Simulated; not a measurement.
`CC(=O)[O][SnH2][O]C(C)=O` + H₂ → `CC(=O)[O][SnH3]` + acetic acid  (hydrogenolysis of the Sn–O bond)

Computed with an electronic-structure code on PBE0-D4/def2-TZVP structures; ΔE is electronic, products minus reactants. CCSD(T)/CBS is the MP2 limit (def2-TZVPP, def2-QZVPP) plus CCSD(T) − MP2 in def2-TZVPP, frozen cores. This one scheme is used for every species. Functionals use def2-TZVPP. B3LYP here is the variant with VWN-RPA as its local correlation; programs differ in this. HSE06 is defined as in plane-wave codes. Elements past krypton have def2 core potentials. For Sn outer-core shells are correlated without core-valence functions, which leaves a few kJ/mol of doubt a bond. One conformer a species, not always the lowest. Close contacts that the SMILES don't draw, and that count in the energies: O···Sn 2.29 Å in `CC(=O)[O][SnH2][O]C(C)=O`; Sn···O 2.65 Å in `CC(=O)[O][SnH3]`.

```csv
level,ΔE (kJ/mol),difference from CCSD(T)/CBS
LDA (SPW92),46.0,-13.7
PBE-D4,47.0,-12.7
revPBE-D4,51.5,-8.2
BLYP-D4,48.3,-11.4
r2SCAN-D4,56.9,-2.8
B97M-V,50.3,-9.4
PBE0-D4,40.1,-19.6
B3LYP-D4,41.7,-18.0
r2SCANh-D4,52.6,-7.1
r2SCAN0-D4,46.6,-13.1
HSE06-D4,39.6,-20.1
BHLYP-D4,36.8,-22.9
CAM-B3LYP-D4,37.6,-22.1
ωB97M-V,45.3,-14.4
B2PLYP,38.9,-20.8
PBE-QIDH,42.6,-17.1
PBE,35.9,-23.8
r2SCAN,53.4,-6.3
PBE0,30.1,-29.6
B3LYP,24.3,-35.4
r2SCANh,48.8,-10.9
r2SCAN0,42.4,-17.3
HSE06,30.0,-29.7
BHLYP,21.6,-38.1
CAM-B3LYP,27.1,-32.6
LC-ωPBE,32.0,-27.7
RPA@PBE/def2-TZVPP,51.0,-8.7
HF/def2-SVP,-3.4,-63.1
MP2/def2-SVP,49.1,-10.6
CCSD/def2-SVP,31.4,-28.3
CCSD(T)/def2-SVP,40.5,-19.2
MP2/def2-TZVPP,54.7,-5.0
SCS-MP2/def2-TZVPP,46.1,-13.6
CCSD/def2-TZVPP,36.1,-23.6
CCSD(T)/def2-TZVPP,47.5,-12.2
HF/def2-QZVPP,11.0,-48.7
SCS-MP2/def2-QZVPP,53.6,-6.1
HF/CBS(def2),11.4,-48.3
MP2/CBS(def2),66.9,7.2
CCSD/CBS(def2),48.3,-11.4
CCSD(T)/CBS,59.7,0
```

Largest T1 diagnostic among the species: 0.017.

At CCSD(T), def2-SVP lies −19.2 kJ/mol from the extrapolated value and def2-TZVPP −12.2 kJ/mol. From r2SCAN to r2SCAN0 (25 % exact exchange), in def2-TZVPP and without D4, ΔE moves by −10.9 kJ/mol. In def2-TZVPP, CCSD(T) changes the Hartree–Fock value by +39.8 kJ/mol (the triples alone add +11.4 kJ/mol) and MP2 changes it by +47.0 kJ/mol.

CCSD(T)/CBS has its own doubt, a few kJ/mol and more with outer-core shells, so smaller differences from it don't rank the levels.

Wall-clock times of runs on species here (2 to 17 atoms): CCSD(T)/def2-QZVPP single point, 0.15 s on 2 threads; CAM-B3LYP-D4/def2-TZVPP single point (4 runs), 0.1 to 7 s each on 2 to 5 threads, plus one NVIDIA H100 GPU for one of the runs; LC-wPBE/def2-TZVPP single point (2 runs), 2.5 to 8.5 s each on 4 to 5 threads, plus one NVIDIA H100 GPU for one of the runs; PBE0-D4/def2-TZVP relaxation (4 runs), 0.15 s to 1.9 min each on 2 to 5 threads, plus one NVIDIA H100 GPU for one of the runs. They ran on AMD EPYC 7R13 or Arm Neoverse V2 (where recorded). Some hosts and some GPUs were shared, so the times are rough. The program was a development build.
